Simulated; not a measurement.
Species: At XLVII. Configuration: [Kr] 4d3. Method: scalar-relativistic Kohn-Sham, LDA (Slater exchange, Perdew-Wang correlation), spin-polarised, spherical densities, finite nucleus; open shells are filled with parallel spins first (spin-orbit coupling, left out, can overturn this in heavy ions); Fermi nuclear charge, rms radius 5.5391 fm; computed with a radial shooting solver on a logarithmic mesh with Libxc functionals.

Unscreened Slater integrals over Kohn-Sham orbitals (cm^-1). They are taken over the spin-up orbitals.

| integral | value |
|---|---|
| F0(4d,4d) | 573850 |
| F2(4d,4d) | 291870 |
| F4(4d,4d) | 199120 |
| F0(4d,4p) | 570770 |
| F2(4d,4p) | 291520 |
| G1(4d,4p) | 360810 |
| G3(4d,4p) | 231850 |
| F0(4d,4s) | 581590 |
| G2(4d,4s) | 289200 |
| F0(4d,3d) | 733770 |
| F2(4d,3d) | 220430 |
| F4(4d,3d) | 111510 |
| G0(4d,3d) | 69569 |
| G2(4d,3d) | 89627 |
| G4(4d,3d) | 70953 |
| F0(4p,4p) | 569520 |
| F2(4p,4p) | 295820 |
| F0(4p,4s) | 579910 |
| G1(4p,4s) | 389930 |
| F0(4p,3d) | 721540 |
| F2(4p,3d) | 208770 |
| G1(4p,3d) | 67381 |
| G3(4p,3d) | 68398 |
| F0(4s,4s) | 591390 |
| F0(4s,3d) | 740730 |
| G2(4s,3d) | 71167 |
| F0(3d,3d) | 1322700 |
| F2(3d,3d) | 677120 |
| F4(3d,3d) | 436400 |

Derived for the open shells (J is the average intra-shell exchange parameter used in DFT+U). 4d: Racah B = F2/49 - 5 F4/441 = 3699 cm^-1, C = 35 F4/441 = 15800 cm^-1, C/B = 4.27, F4/F2 = 0.682, J = (F2 + F4)/14 = 35070 cm^-1.

Time and hardware: the calculation behind this needed 0.23 s of wall time on one thread (processor not recorded).
